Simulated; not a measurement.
Isomers of CH2BNO, relaxed with PBE0-D4/def2-TZVP; electronic energies, one conformer each and not always the lowest. Functionals use def2-TZVPP; CBS adds triple-zeta CCSD(T) − MP2 to the MP2 limit of def2-TZVPP and def2-QZVPP.

Order them by energy at frozen-core CCSD(T)/CBS, lowest first. (An estimate is asked.)
A. `BN=C=O`
B. `BOC#N`
C. `OC1=NB1`

A (0.0 kcal/mol), B (20.6 kcal/mol), C (33.5 kcal/mol).

How do ωB97M-V, B3LYP-D4, MP2/CBS(def2), B3LYP place them (kcal/mol, against `BN=C=O`)? (Estimate.)

The program gave:
```csv
isomer,ωB97M-V,B3LYP-D4,MP2/CBS(def2),B3LYP
`OC1=NB1`,32.5,39.3,35.1,39.5
`BOC#N`,23.4,26.2,22.4,26.2
```

B3LYP here is the variant with VWN-RPA as its local correlation; programs differ in this.

Wall times of runs on species here: PBE0-D4/def2-TZVP vibrational analysis (3 runs), 36 to 49 s each. They ran on 2 threads of various AMD EPYC and Arm Neoverse processors. Shared hosts; development build.
